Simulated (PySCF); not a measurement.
**Two-component Hartree-Fock for Fr⁵⁶⁺ (francium, charge +56)**

Start: [Ar] 3d10 4s2 4p1; 4p3/2 filled at m_j = +3/2. Calculated with PySCF 2.14 in an even-tempered Gaussian basis (16 s from 9.2 bohr⁻², ratio 2.8; 13 p from 12 bohr⁻², ratio 2.8; 8 d from 21 bohr⁻², ratio 2.8; 4 f from 49 bohr⁻², ratio 3): generalised Hartree-Fock with the X2C-1e Hamiltonian and a Gaussian nucleus; one run each with spin-orbit coupling (SO) screened by Boettger's factors, then bare. This is a chosen level, not necessarily the ground level.

```csv
spinor shell,electrons,"ε, screened SO (eV)","ε, bare SO (eV)",weight of nominal j (bare SO),"rms radius, bare SO (bohr)"
1s1/2,2,-104965.2,-104962.3,1.000,0.0166
2s1/2,2,-21984.6,-21983.7,1.000,0.0670
2p1/2,2,-21266.7,-21331.4,1.000,0.0562
2p3/2,4,-18343.1,-18325.5,1.000,0.0653
3s1/2,2,-7747.7,-7747.5,1.000,0.169
3p1/2,2,-7432.2,-7447.3,1.000,0.160
3d3/2,4,-6249.4,-6261.4,1.000,0.152
3d5/2,6,-6102.3,-6095.0,1.000,0.157
4s1/2,2,-3736.2,-3736.2,1.000,0.350
4p3/2,1,-3394.2,-3392.8,1.000,0.354
```

Q: Where does 3p3/2 lie, and what is the 3p spin-orbit splitting (bare SO)?

A: At -6727.2 eV, 720.04 eV above 3p1/2.

```csv
quantity,screened SO,bare SO
E (hartree),-21775.10566,-21778.13376
M_J,3/2,3/2
⟨J²⟩,3.750,3.750
⟨L²⟩,2.122,2.130
⟨S²⟩,0.872,0.880
```

Each row is a mean over spinors that exchange with the open shell spreads, by up to 16.262 eV (4s1/2).

Breit and QED terms are absent; they matter most for the inner s and p1/2 levels.

Densities and radii are taken from the X2C orbitals without a picture-change correction, which distorts them close to the nucleus.
